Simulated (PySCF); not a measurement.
Species: [RuCp(CO)2(SbH3)]+, C7H8O2RuSb (charge +1 and singlet state).
SMILES: `[O+]#[C-]->[Ru+2]1234(<-[SbH3])(<-[C-]#[O+])<-[cH]5[cH]->1[cH]->2[cH-]->3[cH]->45`

Jobs on this species (19 atoms, 160 electrons) with PySCF (density fitting). Hardware of each: an AMD EPYC 9B45 with one thread, no GPU (shared host). Other jobs ran on the host; a repeat could differ by tens of per cent or more. Peak memory is the resident size of the whole Python process, interpreter and libraries included.

```tsv
level and settings	work	basis functions	SCF cycles	wall time	peak memory
wB97X-D/pcSseg-1 (def2-TZVP on Ru, def2-TZVP on Sb)	shieldings, ring-centre shieldings	283	?	?	?
CAM-B3LYP/def2-SVPD	10 singlets by full TDDFT, 4 Tamm–Dancoff triplets, polarisability, density and orbital grids written	316	?	?	?
PBE0-D3(BJ)/def2-SVP, grid level 1	geometry optimisation from a GFN2-xTB start shaken at random	223	108	5.4 min	1.3 GiB
PBE0/pcSseg-1 (def2-TZVP on Ru, def2-TZVP on Sb)	shieldings, ring-centre shieldings, charges and field gradients, density and orbital grids written	283	17	70 s	1.5 GiB
```

Task: Fill in the missing figures.

Result: 
- wB97X-D/pcSseg-1 (def2-TZVP on Ru, def2-TZVP on Sb); shieldings, ring-centre shieldings: 77 s, 1.7 GiB, 20 SCF cycles
- CAM-B3LYP/def2-SVPD; 10 singlets by full TDDFT, 4 Tamm–Dancoff triplets, polarisability, density and orbital grids written: 2.2 min, 2.0 GiB, 18 SCF cycles

Task: What do all jobs in the table cost together?

Result: About 10 min; the longest takes about 54 % of that, and about 4.6 times as long as the shortest.
